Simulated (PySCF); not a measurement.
Isomers of C4H7N3S. The calculation used PBE0-D3(BJ)/def2-SVP geometry optimisation, gas phase in PySCF 2.14.0. Energies are electronic, without zero-point or thermal terms, for one conformer each. No frequencies were run at this level. Point groups hold within 0.08 Å.

Question: Rank from lowest to highest electronic energy at this level (kcal/mol).
A. `[CH3:1][S:2][c:3]1[n:4][n:5][cH:6][n:7]1[CH3:8]` with C1–S2–C3–N4 -2°
B. `CN(C)C1=CN=NS1`
C. `[CH3:1][S:2][c:3]1[cH:4][n:5][n:6]([CH3:7])[n:8]1` with C1–S2–C3–C4 179°

Answer: A (0.0), C (4.5), B (17.9).

```json
{"SMILES": "CSc1nncn1C", "E (Eh)": "-718.20704", "E rel (kcal/mol)": "0.0", "dipole (D)": "4.43", "point group": "–", "A, B, C (MHz)": "3067, 1509, 1025"}
{"SMILES": "CSc1cnn(C)n1", "E (Eh)": "-718.19989", "E rel (kcal/mol)": "4.5", "dipole (D)": "1.91", "point group": "near Cs", "A, B, C (MHz)": "4150, 1144, 907.1"}
{"SMILES": "CN(C)c1cnns1", "E (Eh)": "-718.17853", "E rel (kcal/mol)": "17.9", "dipole (D)": "6.12", "point group": "C1", "A, B, C (MHz)": "3504, 1440, 1036"}
```

Q: How do the relative energies change in single points at PBE0/pcSseg-1 (no added dispersion term) on the same geometries?

A: 
```
      SMILES  PBE0-D3(BJ)/def2-SVP (kcal/mol)  PBE0/pcSseg-1 (kcal/mol)  shift
  CSc1nncn1C                              0.0                       0.0    0.0
CSc1cnn(C)n1                              4.5                       5.0   +0.5
CN(C)c1cnns1                             17.9                      18.6   +0.7
```

Each column counts from its own lowest isomer. The order is unchanged; the largest shift is 0.7 kcal/mol.

Q: As an exercise, what shares would exp(−E/RT) give at 500 K from these electronic energies alone (no entropy, no degeneracies)?

A: RT = 0.994 kcal/mol: CSc1nncn1C 98.9 %, CSc1cnn(C)n1 1.1 %, CN(C)c1cnns1 under 0.1 %.

Wall-clock times with 15 atoms in the input: PBE0/pcSseg-1 NMR shielding (3 runs), 18 to 43 s each; PBE0-D3(BJ)/def2-SVP geometry optimisation (3 runs), 74 s to 2.4 min each. They ran on one thread of various AMD EPYC, Arm Neoverse and Intel Xeon processors. This isn't a like-for-like benchmark. The hosts were shared, so the times are rough.
